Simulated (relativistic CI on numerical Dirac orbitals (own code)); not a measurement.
**No66+: sensitivity of the levels to the model**

Base calculation: Dirac-Coulomb-Breit CI, separate exchange-only KLI orbitals for each configuration, QED by a radiative potential, unscaled Slater integrals.

Configuration list (outside the closed core [Ar] 3d10): 4s²4p⁶, 4s²4p⁵4d, 4s²4p⁵4f, 4s4p⁶4d, 4s4p⁶4f, 4s²4p⁵5s, 4p⁶4d4f, 4s²4p⁵5p, 4s²4p⁵5d, 4s4p⁶5s, 4s²4p⁵5f, 4s²4p⁵5g, 4s4p⁶5p, 4p⁶4f5s, 4s4p⁶5d, 4s²4p⁵6s, 4s4p⁶5f, 4s²4p⁵6p, 4s4p⁶5g, 4s²4p⁵6d, 4s²4p⁵6f, 4p⁶4d², 4p⁵4d³, 4p⁵4d²4f, 4p⁵4d²5s, 4p⁵4d²5p, 4p⁶4f², 4p⁵4d4f², 4p⁵4f³, 4p⁵4f²5s, 4p⁵4f²5p, 4p⁶4d5s, 4p⁵4d4f5s, 4p⁵4d5s², 4p⁵4d5s5p. Double excitations out of closed p, d and f shells are left out; levels of such configurations are missing from the list, as are those of other unlisted configurations, and high levels can miss mixing partners. These lack a partner that the ground configuration has and come out too high: 4s²4p⁵5d, 4s²4p⁵5f, 4s²4p⁵5g, 4s²4p⁵6s, 4s²4p⁵6p.

Variants: (1) QED terms removed; (2) Breit term removed. Shifts of the energy above 4s²4p⁶ ¹S0, in eV, for the lowest level and the first level of each name with at least 55 % of one term (blank where a level changes its place among those of its configuration and J or its character, or is not in the variant):

| Level | Base | Δ(1) | Δ(2) |
| --- | --- | --- | --- |
| 4s²4p⁶ ¹S0 | 0.00 | 0.00 | 0.00 |
| 4s²4p⁵4d ³P°0 | 252.16 | +1.10 | +0.70 |
| 4s²4p⁵4d ³P°1 | 261.80 | +1.10 | +0.92 |
| 4s²4p⁵4d ³F°4 | 361.80 | +0.90 | +2.85 |
| 4s²4p⁵4d ³D°3 | 374.31 | +0.90 | +2.63 |
| 4s²4p⁵4d ¹P°1 | 402.41 | +0.90 | +2.59 |
| 4s²4p⁵4f ³D1 | 667.27 | +1.18 | +3.50 |
| 4s²4p⁵4f ³D2 | 676.74 | +1.16 | +3.72 |
| 4s²4p⁵4f ³G5 | 704.67 | +1.05 | +5.06 |
| 4s²4p⁵4f ³F4 | 715.62 | +1.05 | +4.83 |
| 4s²4p⁵4f ¹D2 | 716.44 | +1.06 | +4.63 |
| 4s²4p⁵4d ³F°2 | 797.60 | +1.10 | +6.27 |
| 4s4p⁶4d ³D1 | 1006.50 | +5.49 | +2.09 |
| 4s4p⁶4d ³D2 | 1011.90 | +5.49 | +2.27 |
| 4s4p⁶4d ³D3 | 1107.46 | +5.23 | +4.03 |
| 4s4p⁶4d ¹D2 | 1120.80 | +5.28 | +3.80 |
| 4s²4p⁵4f ³G3 | 1211.95 | +1.15 | +9.05 |
| 4s4p⁶4f ³F°2 | 1419.22 | +5.55 | +4.85 |
| 4s4p⁶4f ³F°3 | 1422.32 | +5.55 | +5.04 |
| 4s4p⁶4f ³F°4 | 1451.09 | +5.44 | +6.14 |
| 4s4p⁶4f ¹F°3 | 1457.41 | +5.45 | +5.96 |
| 4s²4p⁵5s ³P°2 | 1584.02 | -1.54 | +2.41 |

At this charge energies of transitions that change n are usually good to better than 1 %, and those within a shell (Δn = 0) to a few per cent.

Ionisation energy from the two ground configurations alone: base 4850.88 eV; Breit term removed 4856.84 eV. The NIST ASD value (theoretical) is 4850 eV.

LS names give the leading component of a level, which can be under half, so a name can repeat, a term be missing and a line seem to break the LS rules.

Run times: 3 timed runs behind this needed 1.9 to 4.1 s of wall time each, on one thread of Arm Neoverse V2. The hosts were shared, so the times are rough.
